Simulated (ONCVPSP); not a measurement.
**LDA (Perdew-Zunger) ONCV dataset for cobalt, scalar-relativistic all-electron reference.**

Co, optimised norm-conserving Vanderbilt (ONCV), made with ONCVPSP 4.0.1 (LDA (Perdew-Zunger), scalar-relativistic). Core [Ar], reference 3d7 4s0.5 (charge +1.5). Waves: 4s: rc 1.90 bohr, ncon 4, nbas 7, qcut 4.4 1/bohr, 1 projector; p scattering state at 0.16 Ha: rc 1.75 bohr, ncon 5, nbas 10, qcut 5.3 1/bohr, 3 projectors, debl 2.1 Ha; 3d: rc 1.00 bohr, ncon 4, nbas 9, qcut 14.1 1/bohr, 1 projector. Local part: polynomial inside 0.80 bohr (lpopt 1, dvloc0 4 Ha). Core correction: none.

In the p channel the program set the typed energies aside and used 0.050, 2.150, 4.250 Ha.

What the tests gave:

```json
{
 "Cutoffs needed": "83 Ha and 94 Ha (the cutoffs (Ha) at which the residual kinetic energy of the hardest occupied pseudo-wave falls to 1 and 0.1 mHa per electron)",
 "Ghost test": "ghosts flagged at negative energy: s at -151.8 eV, p at -111.0 eV; GHOST(+) flagged for p at 62.1 eV; a true bound ghost makes a file unfit for plane-wave use",
 "Configuration tests": "1 of 4 tests not solved or not reliable"
}
```

Generation and tests took about 4.6 s on one core of a shared server CPU.
